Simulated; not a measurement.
C2H9GaN2, SMILES `NC[CH](N)[GaH2]`. Charge 0, multiplicity 1.

```xyz
14

N     1.872   -0.113   -1.261
C     0.961   -0.699   -0.297
C    -0.421   -0.087   -0.271
N    -1.264   -0.588    0.867
Ga   -0.909    1.528    0.764
H     1.506   -0.220   -2.199
H     1.950    0.884   -1.093
H     1.417   -0.606    0.697
H     0.901   -1.778   -0.504
H    -0.951   -0.248   -1.211
H    -2.104   -1.077    0.594
H    -0.742   -1.147    1.529
H    -2.246    2.263    0.417
H     0.030    1.886    1.968
```

Task: List the harmonic frequencies (cm⁻¹, unscaled) at PBE0-D4/def2-TZVP. (Best estimate.)

Result: The calculation gave: 90, 127, 196, 260, 288, 324, 444, 470, 521, 564, 585, 726, 833, 872, 889, 949, 991, 1069, 1139, 1142, 1249, 1340, 1381, 1391, 1488, 1607, 1662, 1961, 1975, 2994, 3037, 3106, 3514, 3541, 3594, 3643.

Task: Is this a minimum?

Result: Yes, all 36 modes are real.

Task: Give the ideal-gas thermochemistry at 298.15 K and 1 bar (rigid rotor, harmonic oscillator; point group C1, symmetry number 1).

Result: Zero-point energy 298.8 kJ/mol; H(298) − E = 321.5 kJ/mol; entropy 358.4 J/(mol·K), of which translation 169.6, rotation 114.8, vibration 74.0; G(298) − E = 214.7 kJ/mol. Modes under 100 cm⁻¹ are hindered rotations or soft bends, so the harmonic entropy is rough.

Task: And at 400, 500, 600, 800 and 1000 K?

Result: 
| T (K) | H − E (kJ/mol) | S (J/mol/K) | G − E (kJ/mol) |
| --- | --- | --- | --- |
| 400 | 335.6 | 398.9 | 176.1 |
| 500 | 352.1 | 435.6 | 134.3 |
| 600 | 370.7 | 469.5 | 89.1 |
| 800 | 413.1 | 530.1 | -11.0 |
| 1000 | 460.5 | 583.0 | -122.5 |

Task: Rotational constants (cm⁻¹)?

Result: 0.1886, 0.06073, 0.04969.

Wall times of runs on this molecule (14 atoms): PBE0-D4/def2-TZVP relaxation, 59 s; PBE0-D4/def2-TZVP vibrational analysis, 1.8 min. They ran on 4 threads of AMD EPYC 9R45. The hosts were shared, and the program was a development build.
